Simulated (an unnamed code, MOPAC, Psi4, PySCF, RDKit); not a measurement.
Complex: HF (SMILES F) (first 2 atoms) with H4OSi (SMILES O[SiH3]); geometry from B3LYP-D3(BJ)/def2-TZVP, rigid monomers moved along the line of their centres of mass till H2···O3 is 2.35 Å.
(charge 0, multiplicity 1):
```csv
atom,x (Å),y (Å),z (Å)
F,1.0115,-1.0279,0.1895
H,0.8410,-0.8343,1.0964
O,0.2519,-0.2281,3.2910
Si,-0.9512,0.7950,3.8385
H,0.8047,-0.6852,3.9307
H,-1.9221,0.0469,4.6678
H,-1.5877,1.3192,2.6189
H,-0.3651,1.8872,4.6470
```

| level | interaction energy (kcal/mol) | minus MP2/CBS(aug-cc-pV(D+d)Z, aug-cc-pV(T+d)Z) + ΔCCSD(T)/aug-cc-pV(D+d)Z | cost |
|---|---|---|---|
| UFF | 0.90 | 5.98 | - |
| AM1 | -3.69 | 1.38 | - |
| PM3 | -2.56 | 2.52 | - |
| HF/6-31G* | -5.58 | -0.50 | - |
| PBE-D3(BJ)/def2-TZVPPD | -5.25 | -0.17 | ×1 |
| r2SCAN-D4/def2-TZVPPD | -5.11 | -0.04 | ×2 |
| B3LYP/def2-TZVPPD | -4.76 | 0.31 | ×2 |
| wB97M-V/def2-TZVPPD | -5.08 | 0.00 | ×4 |
| MP2/6-31G* | -5.51 | -0.43 | - |
| MP2/6-31G* (no counterpoise) | -6.53 | -1.45 | - |
| MP2/aug-cc-pV(T+d)Z | -5.02 | 0.06 | ×1 |
| SCS-MP2/aug-cc-pV(D+d)Z | -4.69 | 0.39 | - |
| MP2/CBS(aug-cc-pV(D+d)Z, aug-cc-pV(T+d)Z) + ΔCCSD(T)/aug-cc-pV(D+d)Z | -5.08 | 0.00 | ×7 |
| SAPT0/jun-cc-pV(D+d)Z | -6.07 | -0.99 | - |

 The comparison column counts from a level with limits of its own.

The rows run from -6.53 (MP2/6-31G* (no counterpoise)) to 0.90 kcal/mol (UFF).

Monomers are frozen at their geometry in the pair; levels with a basis set take the counterpoise correction. Rows marked so take none. RDKit's UFF carries no charges.

Frozen-core correlation. CBS: X⁻³ extrapolation of the correlation energy, Hartree–Fock from the larger set. Rows in 6-31G* carry no dispersion term and start afresh at each structure (6-31G* with six Cartesian d functions). MP2/6-31G* freezes PySCF's default core. The state reached by AM1, PM3 isn't checked.

Codes used: the unnamed code with Gaussian orbitals; MOPAC for AM1, PM3 (differences of heats of formation); Psi4 for SAPT; PySCF for 6-31G* rows, the dispersion terms; RDKit for the force fields. Values without a source in brackets are computed.

Costs are rough ratios of core time to PBE/def2-TZVPPD (about 5 s over the structures, on one shared machine); a dash marks a level with no comparable run of its own.
